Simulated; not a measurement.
Reactions of `[CH3][AlH][C]#N`.

Calculated with an electronic-structure code (gas phase, PBE0-D4/def2-TZVP geometries, no zero-point term in ΔE). CBS: MP2 limit from def2 TZ/QZ plus the TZ coupled-cluster correction, frozen cores. Small cases extrapolate CCSD(T) itself. DFT in def2-TZVPP. Triplets are unrestricted, without spin–orbit coupling. def2 core potentials past Kr. For Hf, I outer-core shells are correlated without core-valence functions, which leaves a few kJ/mol of doubt a bond. One conformer a species, not always the lowest. Close contacts that the SMILES don't draw, and that count in the energies: Al···N 2.37 Å in `[CH]1=N[CH2][AlH]1`.

```csv
reaction,ωB97X-V (kJ/mol)
`[CH3][AlH][C]#N` + `C[N](C)[Hf]([OH])([Cl])[N](C)C` → `N#[C][AlH2]` + `C[O][Hf]([Cl])([N](C)C)[N](C)C`,92
`[CH3][AlH][C]#N` → `C=C=[N][AlH2]`,70
`[CH3][AlH][C]#N` → `N#[C][AlH2]` + `[CH2]` (triplet),493
`[CH3][AlH][C]#N` + `BO` → `B[O][AlH][CH3]` + `C#N`,-64
`[CH3][AlH][C]#N` → `[CH]1=N[CH2][AlH]1`,182
`[CH3][AlH][C]#N` + H₂ → `N#[C][AlH2]` + CH₄,-21
`[CH3][AlH][C]#N` + `C=CI` → `[CH3][AlH]/[CH]=C/I` + `C#N`,60
`[CH3][AlH][C]#N` + `N=C=O` → `[CH3][AlH][N]=C=O` + `C#N`,-75
`[CH3][AlH][C]#N` + `O=C=N[SiH3]` → `[CH3][AlH][N]=C=O` + `N#C[SiH3]`,-28
`[CH3][AlH][C]#N` + `COB(F)F` → `[CH3][Al]([CH3])[C]#N` + `OB(F)F`,-96
```

Problem. Give the CCSD(T)/CBS values in the same order. (Estimate.)

Solution. Computed: 99, 82, 484, -65, 192, -17, 56, -76, -29, -104 kJ/mol.

Largest T1 diagnostic: 0.018, for `N=C=O`.

Extrapolated directly: `[CH3][AlH][C]#N` → `N#[C][AlH2]` + `[CH2]` (triplet); `[CH3][AlH][C]#N` + H₂ → `N#[C][AlH2]` + CH₄.

Wall times of runs on species here (2 to 25 atoms): PBE0-D4/def2-TZVPP single point (21 runs), 0.05 to 16 s each on 2 to 4 threads, plus one NVIDIA H100 GPU for 2 of the runs; PBE0-D4/def2-TZVP vibrational analysis (18 runs), 0.15 s to 2.2 min each on 2 to 4 threads. They ran on various AMD EPYC, Arm Neoverse and Intel Xeon processors (where recorded). Some hosts and some GPUs were shared with other jobs. The program was a development build.
